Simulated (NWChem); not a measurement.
```
           SMILES          formula  geometry optimised at
-  --------------  ---------------  ---------------------
A          N[Te]S           NH3TeS          PBE0/def2-SVP
B   [NH2][Mg][SH]           MgNH3S          PBE0/def2-SVP
C   [NH2][Be][SH]           BeNH3S          PBE0/def2-SVP
D  [Ge]([CH3])[I]  CH3GeI, singlet          PBE0/def2-SVP
```

### Question
Rank by lowest singlet excitation energy, lowest first, as NWChem gives it at B3LYP/def2-SVPD, TDA; def2 core potentials past Kr. Flexible species stand in one conformer each, which need not be the lowest.

### Answer
D (2.56 eV), A (3.44 eV), B (3.95 eV), C (5.74 eV)
